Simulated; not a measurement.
W I, 74 electrons, occupied as [Xe] 4f14 5d4 6s1.5 5f0.5 (fractional occupations, a model configuration). Calculated with a radial shooting solver on a logarithmic mesh with Libxc functionals: Dirac Kohn-Sham, PBE, spin-unpolarised, spherical densities, point nucleus; open shells are shared between the two j in proportion to 2j + 1.

Spin-orbit splittings of the eigenvalues, e(l+1/2) - e(l-1/2), with zeta = 2 splitting/(2l+1) and mean radii in bohr:

| shell | occ. | splitting (eV) | zeta (eV) | <r> j=l-1/2 | <r> j=l+1/2 |
|---|---|---|---|---|---|
| 2p | 6 | 1353 | 901.9 | 0.06365 | 0.07161 |
| 3p | 6 | 292.5 | 195.0 | 0.1906 | 0.2053 |
| 3d | 10 | 63.61 | 25.44 | 0.1797 | 0.1842 |
| 4p | 6 | 67.79 | 45.19 | 0.4546 | 0.4878 |
| 4d | 10 | 12.49 | 4.996 | 0.5048 | 0.5162 |
| 4f | 14 | 2.237 | 0.6392 | 0.6030 | 0.6127 |
| 5p | 6 | 9.812 | 6.541 | 1.178 | 1.282 |
| 5d | 4 | 0.7520 | 0.3008 | 1.969 | 2.054 |
| 5f | 0.5 | 2.094e-07 | 5.982e-08 | 26.92 | 26.92 |

Empty levels of this run are not shown, since the potential may be unsettled where no density lies.

The calculation behind this took 0.69 s of wall time on one thread (processor not recorded).
